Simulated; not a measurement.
A set of 12 reactions (substitution), with CCSD(T)/CBS values in kJ/mol:

| reaction | ΔE |
| --- | --- |
| `CCSBCl` + `BNB` → `BN(B)CC` + `SBCl` | 28.4 |
| `CCC(C)(O)CC` + `[BH2][GaH][OH]` → `[BH2][GaH][O]CC` + `CCC(C)O` | 55.0 |
| `C[SiH2]CC=O` + `[CH3][Mg][OH]` → `C[O][Mg][CH3]` + `O=CC[SiH3]` | 103.2 |
| `N=C([SiH3])CS` + NH₃ → `N=C([SiH3])CN` + H₂S | 25.0 |
| `O[SiH2]C(O)Cl` + HI → `OC(Cl)I` + `O[SiH3]` | 43.5 |
| `CCC(C)(O)CC` + `[OH][SnH3]` → `CC[O][SnH3]` + `CCC(C)O` | 55.0 |
| `C/C=[N]\[InH2]` + `Cl[SiH2]N[SiH2]Cl` → `CN([SiH2]Cl)[SiH2]Cl` + `C=[N][InH2]` | 74.9 |
| `CC[SiH2]CO` + H₂S → `CC[SiH2]CS` + H₂O | -65.3 |
| `FCCC(F)(F)F` + `[OH][Ti]([Cl])([Cl])[Cl]` → `FC(F)(F)C[O][Ti]([Cl])([Cl])[Cl]` + `CF` | 50.4 |
| `C=[C]([GaH2])OC` + `C[O][Ga]([OH])[SH]` → `C[O][Ga]([SH])[O]C` + `C=[C](O)[GaH2]` | 24.5 |
| `C#CCOC=C` + `OBO` → `C=COBO` + `C#CCO` | 27.1 |
| `CCC(C)(O)CC` + `[NH2][Zr]([Cl])([Cl])[Cl]` → `C[NH][Zr]([Cl])([Cl])[Cl]` + `CCC(C)(C)O` | 30.3 |

Program: an electronic-structure code. Geometries: PBE0-D4/def2-TZVP. ΔE: electronic, gas phase. CCSD(T)/CBS is the MP2 limit (def2-TZVPP, def2-QZVPP) plus CCSD(T) − MP2 in def2-TZVPP, frozen cores. This one scheme is used for every species. DFT in def2-TZVPP. B3LYP here is the variant with VWN-RPA as its local correlation; programs differ in this. def2 core potentials past Kr. For Ga, I, In, Mg, Sn, Ti, Zr outer-core shells are correlated without core-valence functions, which leaves a few kJ/mol of doubt a bond. Scalar relativity is left out up to krypton. Each species was taken in one conformer, which may not be the lowest.

Problem. Give the mean, mean absolute and largest difference (level minus CCSD(T)/CBS, kJ/mol) for: PBE-D4, r2SCAN-D4, PBE0-D4, B3LYP-D4, ωB97M-V, B2PLYP, PBE, PBE0, CCSD/def2-TZVPP, CCSD(T)/def2-TZVPP, MP2/def2-QZVPP, SCS-MP2/def2-QZVPP, MP2/CBS(def2), CCSD/CBS(def2). (An estimate is asked.)

Solution. The program gave:
| level | mean | mean absolute | largest |
| --- | --- | --- | --- |
| PBE-D4 | -1.7 | 4.3 | -9.3 |
| r2SCAN-D4 | 0.3 | 3.0 | 8.7 |
| PBE0-D4 | -0.8 | 2.6 | -7.0 |
| B3LYP-D4 | -3.4 | 5.3 | -13.9 |
| ωB97M-V | 0.9 | 2.8 | 8.1 |
| B2PLYP | -2.6 | 5.0 | -14.2 |
| PBE | -2.8 | 6.7 | -16.8 |
| PBE0 | -1.7 | 5.2 | -13.6 |
| CCSD/def2-TZVPP | -1.1 | 3.9 | 8.7 |
| CCSD(T)/def2-TZVPP | -0.7 | 2.7 | 6.4 |
| MP2/def2-QZVPP | 1.9 | 4.3 | -7.8 |
| SCS-MP2/def2-QZVPP | -1.1 | 1.5 | -4.9 |
| MP2/CBS(def2) | 2.3 | 5.3 | -10.3 |
| CCSD/CBS(def2) | -0.4 | 1.9 | 3.4 |

The largest T1 diagnostic in the set is 0.024, for `[OH][Ti]([Cl])([Cl])[Cl]` (customary mark 0.02).

CCSD(T)/CBS is a level of theory with its own doubt, and the functionals carry their triple-zeta basis error, so these figures describe this set and don't rank the functionals.

Wall times of runs on species here (2 to 21 atoms): PBE-D4/def2-TZVPP single point (44 runs), 0.2 to 13 s each on 2 to 4 threads, plus one NVIDIA H100 GPU for 8 of the runs; B3LYP-D4/def2-TZVPP single point (44 runs), 0.25 to 27 s each on 2 to 4 threads, plus one NVIDIA H100 GPU for 8 of the runs; MP2/def2-QZVPP single point (35 runs), 3.4 to 53 s each on 2 to 4 threads, plus one NVIDIA H100 GPU for 9 of the runs; PBE0-D4/def2-TZVP vibrational analysis (36 runs), 0.8 s to 5.7 min each on 2 to 4 threads, plus one NVIDIA H100 GPU for 2 of the runs. They ran on various AMD EPYC, Arm Neoverse and Intel Xeon processors (where recorded). Some hosts and some GPUs were shared with other jobs. The program was a development build.
